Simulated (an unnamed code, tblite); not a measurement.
Forces on Al(PH3)Me3 (C₃H₁₂AlP) at its r2SCAN-D4/def2-SVP geometry. Charge 0, multiplicity 1.

The xTB rows come from tblite.

GFN1-xTB (tblite), largest force 0.83 eV/Å:

```xyz
17
positions Å, forces eV/Å
Al    0.262   -0.277   -0.309   -0.110    0.115    0.132
C     1.190    1.181   -1.276    0.290    0.268   -0.316
C    -1.247   -1.185   -1.215   -0.281   -0.294   -0.297
C     1.288   -1.300    1.042    0.318   -0.316    0.229
P    -1.119    1.186    1.317   -0.107    0.105    0.121
H    -2.037    2.140    0.799    0.370   -0.380    0.630
H    -0.452    2.045    2.231   -0.686   -0.315   -0.323
H    -1.997    0.567    2.247    0.347    0.671   -0.339
H     1.857    0.748   -2.046   -0.093    0.136    0.111
H     1.837    1.801   -0.630   -0.140   -0.048   -0.163
H     0.508    1.862   -1.814    0.176   -0.063    0.119
H    -0.854   -1.881   -1.980   -0.131    0.100    0.113
H    -1.924   -0.496   -1.751    0.061   -0.173    0.120
H    -1.866   -1.799   -0.537    0.048    0.136   -0.170
H     0.656   -1.911    1.711    0.167    0.128   -0.060
H     1.934   -0.670    1.679   -0.137   -0.166   -0.054
H     1.965   -2.010    0.531   -0.091    0.097    0.148
```

GFN2-xTB (tblite), largest force 0.72 eV/Å:

```
Al 0.148 -0.158 -0.172
C 0.160 0.256 -0.170
C -0.262 -0.159 -0.155
C 0.180 -0.175 0.233
P -0.210 0.214 0.242
H 0.375 -0.387 0.476
H -0.534 -0.330 -0.344
H 0.355 0.518 -0.358
H -0.179 0.196 0.211
H -0.148 -0.068 -0.230
H 0.243 -0.087 0.118
H -0.186 0.190 0.212
H 0.082 -0.241 0.120
H 0.066 0.142 -0.238
H 0.233 0.132 -0.086
H -0.143 -0.233 -0.078
H -0.179 0.189 0.218
```

PBE-D4/def2-TZVP (unnamed code), largest force 0.22 eV/Å:

```
Al -0.015 0.014 0.020
C 0.103 0.158 -0.111
C -0.161 -0.105 -0.099
C 0.118 -0.112 0.141
P 0.074 -0.089 -0.094
H -0.025 0.026 0.023
H -0.016 0.028 0.031
H -0.021 0.022 0.025
H -0.045 0.002 0.051
H -0.058 -0.047 -0.025
H 0.030 -0.053 0.054
H 0.000 0.047 0.050
H 0.052 -0.029 0.051
H 0.049 0.058 -0.030
H 0.024 0.056 -0.048
H -0.061 -0.026 -0.048
H -0.047 0.048 0.009
```

Wall-clock with 17 atoms in the input: PBE-D4/def2-TZVP single point in the unnamed code, 1.7 s on 4 threads, on Intel Xeon 6975P-C. The hosts were shared, and the unnamed code was a development build.
